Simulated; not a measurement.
## Ligand exchange: C4H11B + C3H8S → C3H9BS + C4H10

Species: C4H11B `CBC(C)C`, singlet; C3H8S (2-propanethiol) `CC(C)S`, singlet; C3H9BS `CC(C)BS`, singlet; C4H10 (isobutane) `CC(C)C`, singlet. The partners trade CH3 for SH: B–CH3 and C–SH bonds give way to B–SH and C–CH3.

Shapes, held fixed at every level: PBE0-D4/def2-TZVP. Flexible molecules stand in one conformer, not always the lowest. Programs: an electronic-structure code. The zero-point and thermal change to 298 K, harmonic and unscaled (PBE0-D4/def2-TZVP), is +6.4 kJ/mol.

**Question.** Estimate ΔH(298 K) of this reaction.

**Answer.** The highest level, CCSD(T)/CBS estimate, gives ΔH(298 K) = -93.2 kJ/mol; the levels span -110.9 to -89.9. The column of differences is taken from that level and isn't an error. No measured value is set beside it here. The CBS estimate extrapolates MP2 from def2-TZVPP and def2-QZVPP and adds CCSD(T) − MP2 in the triple-zeta set, cores frozen.

```
               level                    kind  ΔH(298 K) (kJ/mol)  less CCSD(T)/CBS estimate
    SPW92/def2-TZVPP                     LDA               -95.2                       -2.0
  PBE0-D4/def2-TZVPP           global hybrid               -93.4                       -0.2
  wB97M-V/def2-TZVPP  range-separated hybrid               -89.9                       +3.3
   B2PLYP/def2-TZVPP           double hybrid               -94.6                       -1.4
        MP2/def2-SVP     perturbation theory              -110.9                      -17.7
      MP2/def2-TZVPP     perturbation theory               -98.2                       -5.0
  CCSD(T)/def2-TZVPP   coupled cluster or CI               -97.3                       -4.1
CCSD(T)/CBS estimate   coupled cluster or CI               -93.2                        0.0
```

Time and hardware: 28 of the runs behind this (inputs of 12 to 16 atoms) took 0.85 s to 4.8 min of wall time each (median 7.8 s), on 2 to 4 threads of Arm Neoverse V1 or Intel Xeon 6975P-C (where recorded), plus one NVIDIA H100 GPU for 2 of the runs. Some hosts and some GPUs were shared, and the program was a development build.
